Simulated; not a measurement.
Nd V, 56 electrons, occupied as [Xe] 4f2 (the NIST ground configuration). Method: Dirac Kohn-Sham, PBEsol, spin-unpolarised, spherical densities, point nucleus; open shells are shared between the two j in proportion to 2j + 1; computed with a radial shooting solver on a logarithmic mesh with Libxc functionals.

Normalised radial functions P(r) = r R(r) (large component), r in bohr:

r	4f5/2	5d5/2
0.00348	0.0000	0.0001
0.004019	0.0000	0.0001
0.004642	0.0000	0.0001
0.005361	0.0000	0.0002
0.006191	0.0000	0.0003
0.007093	0.0000	0.0004
0.008192	0.0000	0.0006
0.009461	0.0000	0.0010
0.01093	0.0000	0.0014
0.01262	0.0001	0.0021
0.01457	0.0001	0.0032
0.0167	0.0001	0.0046
0.01928	0.0002	0.0066
0.02227	0.0004	0.0096
0.02572	0.0007	0.0138
0.0297	0.0011	0.0196
0.03403	0.0018	0.0271
0.0393	0.0030	0.0376
0.04538	0.0049	0.0515
0.05241	0.0079	0.0693
0.06053	0.0126	0.0914
0.0699	0.0197	0.1178
0.08009	0.0298	0.1463
0.09249	0.0455	0.1785
0.1068	0.0681	0.2101
0.1234	0.0999	0.2366
0.1425	0.1436	0.2523
0.1645	0.2015	0.2506
0.1885	0.2710	0.2268
0.2177	0.3613	0.1736
0.2514	0.4677	0.0905
0.2904	0.5865	-0.0180
0.3353	0.7111	-0.1401
0.3842	0.8256	-0.2517
0.4437	0.9326	-0.3442
0.5124	1.0125	-0.3883
0.5918	1.0549	-0.3667
0.6834	1.0541	-0.2735
0.7893	1.0102	-0.1157
0.9043	0.9343	0.0751
1.044	0.8264	0.2950
1.206	0.7013	0.5028
1.393	0.5691	0.6689
1.609	0.4394	0.7698
1.858	0.3204	0.7931
2.128	0.2237	0.7451
2.458	0.1419	0.6357
2.839	0.0826	0.4931
3.278	0.0435	0.3453
3.786	0.0203	0.2148
4.373	0.0082	0.1166
5.01	0.0030	0.0570
5.786	0.0008	0.0226
6.682	0.0002	0.0074

4f5/2: eigenvalue -50.081 eV, 0 radial nodes, <r> = 0.897 bohr, 90 % of the charge inside 1.49 bohr. 5d5/2 (empty): eigenvalue -35.949 eV, 2 radial nodes at r = 0.284, 0.859 bohr, <r> = 2.06 bohr, 90 % of the charge inside 3.02 bohr.

Timing: the calculation behind this took 0.23 s on one thread of Arm Neoverse N1. The host was shared, so the time is rough.
